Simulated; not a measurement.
Nb(NMe)(NMe2)3 (C7H21N4Nb), 33 atoms. Hardware: 2 threads of AMD EPYC 7R13 on a shared host and a share (18 GiB) of an NVIDIA H100 80GB HBM3.

In the def2 sets Nb takes a core potential; there is no spin–orbit coupling. Correlated methods freeze 11 core orbitals; core or outer-core shells of Nb are correlated, in sets that lack core-valence functions. Single mean-field runs in def2-TZVP are fitted with def2-universal-jkfit.

Problem. How many basis functions does each of these runs have, and roughly what does it cost? PBE-D4/def2-TZVP, charge 0 singlet, energy and forces, from earlier orbitals; B2PLYP/def2-TZVP, charge 0 singlet, energy, from earlier orbitals; r2SCAN0-D4/def2-TZVP, charge 0 singlet, energy, from earlier orbitals; PBE0-D4/def2-SVP, charge 0 singlet, energy, from earlier orbitals; PBE-D4/def2-TZVP, charge 1 doublet at the geometry of the charge 0 singlet, energy, from earlier orbitals; r2SCAN-D4/def2-TZVP, charge 0 triplet at the geometry of the charge 0 singlet, energy, from earlier orbitals; r2SCAN-D4/def2-TZVP, charge 0 singlet, energy, from earlier orbitals; PBE-D4/def2-SVP, charge 0 singlet, relaxation, 15 steps; PBE-D4/def2-SVP, charge 0 singlet, energy, from earlier orbitals; MP2/def2-TZVP, charge 0 singlet, energy, from earlier orbitals; BHLYP-D4/def2-TZVP, charge 0 singlet, energy, from earlier orbitals; PBE-D4/def2-TZVP, charge 0 triplet at the geometry of the charge 0 singlet, energy, from earlier orbitals.

Solution. Other jobs shared the machine, so times can vary by a factor of up to 3.

| run | functions | fitting or Cholesky vectors | wall time | peak host memory (GiB) |
| --- | --- | --- | --- | --- |
| PBE-D4/def2-SVP, charge 0 singlet, energy, from earlier orbitals | 290 | 3289 | 2.4 s | 0.93 |
| BHLYP-D4/def2-TZVP, charge 0 singlet, energy, from earlier orbitals | 507 | 1466 | 2.6 s | 0.94 |
| PBE0-D4/def2-SVP, charge 0 singlet, energy, from earlier orbitals | 290 | 3334 | 2.7 s | 0.95 |
| r2SCAN-D4/def2-TZVP, charge 0 singlet, energy, from earlier orbitals | 507 | 1466 | 3.3 s | 1 |
| r2SCAN0-D4/def2-TZVP, charge 0 singlet, energy, from earlier orbitals | 507 | 1466 | 3.4 s | 1 |
| PBE-D4/def2-TZVP, charge 0 singlet, energy and forces, from earlier orbitals | 507 | 1466 | 3.4 s | 0.97 |
| MP2/def2-TZVP, charge 0 singlet, energy, from earlier orbitals | 507 | 3587 | 3.6 s | 1.1 |
| PBE-D4/def2-TZVP, charge 1 doublet at the geometry of the charge 0 singlet, energy, from earlier orbitals | 507 | 1466 | 4 s | 1 |
| B2PLYP/def2-TZVP, charge 0 singlet, energy, from earlier orbitals | 507 | 1466 | 4.1 s | 2.1 |
| PBE-D4/def2-TZVP, charge 0 triplet at the geometry of the charge 0 singlet, energy, from earlier orbitals | 507 | 1466 | 6.5 s | 1.1 |
| r2SCAN-D4/def2-TZVP, charge 0 triplet at the geometry of the charge 0 singlet, energy, from earlier orbitals | 507 | 1466 | 10 s | 1.3 |
| PBE-D4/def2-SVP, charge 0 singlet, relaxation, 15 steps | 290 | 3289 | 36 s | 0.94 |
